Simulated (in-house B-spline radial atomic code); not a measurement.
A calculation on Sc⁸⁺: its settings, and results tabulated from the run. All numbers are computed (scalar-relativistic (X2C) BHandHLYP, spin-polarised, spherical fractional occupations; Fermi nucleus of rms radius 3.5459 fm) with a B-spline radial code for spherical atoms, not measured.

Command:
```bash
python run_scf.py task.json out
```
Settings (nuclear radius in fm, mass in u):
```
Z                21
configuration    [Ne] 3s2 3p1
hamiltonian      x2c
method           bhandhlyp
spin_polarised   True
nucleus          fermi
rms_radius       3.5459
atomic_mass      44.95591
speed_of_light   137.035999084
```

Output (hartree, bohr):
```
 radial grid: 64 intervals, B-splines of order 8, outer radius 7.931 bohr

 iter        energy (Eh)    residual
    1        -734.424668    1.09e+00
    2        -741.138534    2.40e-01
    3        -741.399773    9.69e-02
    4        -741.442168    3.88e-02
    5        -741.449877    7.80e-03
    6        -741.450218    5.85e-05
    7        -741.450218    4.16e-06
    8        -741.450218    1.14e-07

 total energy                      -741.45022
 kinetic                             748.2207
 electron-nucleus                  -1681.1919
 Hartree                             225.9177
 exact exchange                      -16.8267
 exchange-correlation                -17.5700

 orbital      occ     eigenvalue          <r>       <r^2>       <1/r>     <1/r^2>       r_max
 1s up      1.000      -170.6556    0.0727328  0.00712722     20.9673     921.583     0.04753
 1s down    1.000      -170.6298    0.0727232  0.00712517     20.9694     921.735     0.04753
 2s up      1.000       -24.4482     0.339416     0.13609     4.37206     83.3695      0.2819
 2s down    1.000       -24.4275     0.339261    0.135903     4.37197     83.3294      0.2819
 2p up      3.000       -21.1218     0.304011    0.113778     4.23716     24.8184       0.231
 2p down    3.000       -21.0855     0.304229    0.113907     4.23358     24.7775      0.2312
 3s up      1.000        -7.3053     0.946995     1.01863     1.49502     14.6233      0.8631
 3s down    1.000        -7.1519     0.949444     1.02476     1.49112     14.5394      0.8626
 3p up      1.000        -6.1530     0.975395     1.09405      1.3989     4.27188      0.8774
```


Caution: exact exchange at fractional occupations of open shells leaves self-interaction of up to several eV.
Radii and densities under X2C are those of the two-component orbitals, without the picture-change correction, which makes inner s shells of heavy atoms about 5 % too small.

Cost: the run behind this took 0.12 s on one thread (processor not recorded).
